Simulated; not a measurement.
Reactions of CH$_{4}$OSi, SMILES `CO[SiH]`.

Computed with an electronic-structure code on PBE0-D4/def2-TZVP structures; ΔE is electronic, products minus reactants. CCSD(T)/CBS adds triple-zeta CCSD(T) − MP2 to the extrapolated MP2 energy (def2 sets, frozen cores). This one scheme is used for every species. DFT in def2-TZVPP. B3LYP here is the variant with VWN-RPA as its local correlation; programs differ in this. def2 core potentials past Kr. For W outer-core shells are correlated without core-valence functions, which leaves a few kJ/mol of doubt a bond. Scalar relativity is left out up to krypton. Each species was taken in one conformer, which may not be the lowest.

```json
{"reaction": "`CO[SiH]` + `C[SiH](C)O[SiH3]` → `[SiH]O[SiH3]` + `CO[SiH](C)C`", "r2SCAN-D4 (eV)": "0.21", "B3LYP-D4 (eV)": "0.19", "CCSD(T)/CBS(def2) (eV)": "0.18"}
{"reaction": "`CO[SiH]` + `[O]=[W]([OH])([F])=[S]` → `C[O][W](=[O])([F])=[S]` + `O[SiH]`", "r2SCAN-D4 (eV)": "-0.08", "B3LYP-D4 (eV)": "-0.08", "CCSD(T)/CBS(def2) (eV)": "-0.11"}
{"reaction": "`CO[SiH]` + `COCCO` → `O[SiH]` + `COCCOC`", "r2SCAN-D4 (eV)": "0.03", "B3LYP-D4 (eV)": "0.04", "CCSD(T)/CBS(def2) (eV)": "0.02"}
{"reaction": "`CO[SiH]` + `CBF` → `F[SiH]` + `CBOC`", "r2SCAN-D4 (eV)": "-0.13", "B3LYP-D4 (eV)": "-0.15", "CCSD(T)/CBS(def2) (eV)": "-0.19"}
{"reaction": "`CO[SiH]` + `CCC(=O)N(C)C` → `CCCC(=O)N(C)C` + `O[SiH]`", "r2SCAN-D4 (eV)": "-0.52", "B3LYP-D4 (eV)": "-0.43", "CCSD(T)/CBS(def2) (eV)": "-0.56"}
{"reaction": "`CO[SiH]` + `[SiH3]N[SiH3]` → `[SiH]N([SiH3])[SiH3]` + CH₃OH", "r2SCAN-D4 (eV)": "0.27", "B3LYP-D4 (eV)": "0.29", "CCSD(T)/CBS(def2) (eV)": "0.24"}
{"reaction": "`CO[SiH]` + `CC(C)[O][Zn][F]` → `CC(C)O[SiH]` + `C[O][Zn][F]`", "r2SCAN-D4 (eV)": "0.11", "B3LYP-D4 (eV)": "0.09", "CCSD(T)/CBS(def2) (eV)": "0.09"}
{"reaction": "`CO[SiH]` + `C[Si](N)(Cl)Cl` → `CO[Si]Cl` + `C[SiH](N)Cl`", "r2SCAN-D4 (eV)": "-0.60", "B3LYP-D4 (eV)": "-0.60", "CCSD(T)/CBS(def2) (eV)": "-0.55"}
```

Largest T1 diagnostic: 0.023, for `[O]=[W]([OH])([F])=[S]`.

Wall-clock times of runs on species here (3 to 21 atoms): PBE0-D4/def2-TZVPP single point (23 runs), 0.3 to 11 s each on 2 to 4 threads, plus one NVIDIA H100 GPU for 5 of the runs; PBE0-D4/def2-TZVP vibrational analysis (17 runs), 3.7 s to 3.8 min each on 2 to 4 threads, plus one NVIDIA H100 GPU for 3 of the runs. They ran on various AMD EPYC and Arm Neoverse processors (where recorded). Some hosts and some GPUs were shared, so the times are rough. The program was a development build.
